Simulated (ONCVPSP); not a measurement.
Pseudopotential generation for Sn: ONCV, PBE, scalar-relativistic.

Input for ONCVPSP 4.0.1:

```
# ATOM AND REFERENCE CONFIGURATION
# atsym  z   nc   nv     iexc    psfile
  Sn 50.00    8    3        4      upf
#
#   n    l    f
    1    0    2.00
    2    0    2.00
    2    1    6.00
    3    0    2.00
    3    1    6.00
    3    2   10.00
    4    0    2.00
    4    1    6.00
    4    2   10.00
    5    0    2.00
    5    1    1.00
#
# PSEUDOPOTENTIAL AND OPTIMIZATION
# lmax
    2
#
#   l,   rc,      ep,       ncon, nbas, qcut
    0    2.10    0.00    3    7    2.80
    1    0.85    0.00    4    8    8.40
    2    1.30    0.00    4    8   12.60
#
# LOCAL POTENTIAL
# lloc, lpopt,  rc(5),   dvloc0
    4    5    0.65    0.00
#
# VANDERBILT-KLEINMAN-BYLANDER PROJECTORs
# l, nproj, debl
    0    2    0.60
    1    1    2.90
    2    2    0.90
#
# MODEL CORE CHARGE
# icmod, fcfact, rcfact
    3    2.50    1.40
#
# LOG DERIVATIVE ANALYSIS
# epsh1, epsh2, depsh
   -3.00    5.00    0.02
#
# OUTPUT GRID
# rlmax, drl
    6.00    0.01
#
# TEST CONFIGURATIONS
# ncnf
    4
# nvcnf
#   n    l    f
    3
    4    2   10.00
    5    0    2.00
    5    1    2.00
#
    3
    4    2   10.00
    5    0    2.00
    5    1    0.00
#
    3
    4    2   10.00
    5    0    1.00
    5    1    0.00
#
    3
    4    2   10.00
    5    0    2.00
    5    1    1.50
#
```

Command:

```bash
oncvpsp.x < Sn.dat > Sn.out
```

The program printed (shortened: citation, most of the input echo, consistency checks and plot data are left out):

```
[... start of the log left out ...]
    Residual kinetic energy error=  3.78D-08 Ha

    Energy error per electron        Cutoff
         Ha          eV             Ha
         0.01000     0.27211       36.28
         0.00100     0.02721       46.77
         0.00010     0.00272       56.25
         0.00001     0.00027       63.84

Calculating optimized projector #   2

 for l=   2

    Fraction of norm inside rc  0.063926
    Optimizing pswf for qcut=  12.59 a_B^-1,  ecut=  79.23 Ha
    Residual kinetic energy error=  7.76D-09 Ha

    Energy error per electron        Cutoff
         Ha          eV             Ha
         0.01000     0.27211       28.29
         0.00100     0.02721       39.92
         0.00010     0.00272       50.48
         0.00001     0.00027       59.46

Construct Vanderbilt / Kleinmman-Bylander projectors

B matrix Hermiticity error, ll=   0
   1   2    5.9248E-05

  Orthonormal projector coefficients  1.4702E+01  1.1329E+00

B matrix Hermiticity error, ll=   2
   1   2    1.9345E-04

  Orthonormal projector coefficients  1.1638E+01  1.1717E+00
oncvpsp: lschvkbb ERROR   2   1 100
```

The run stopped because the bound-state solver with the separable projectors failed.

The run took about 2.3 s on one core of a shared server CPU.
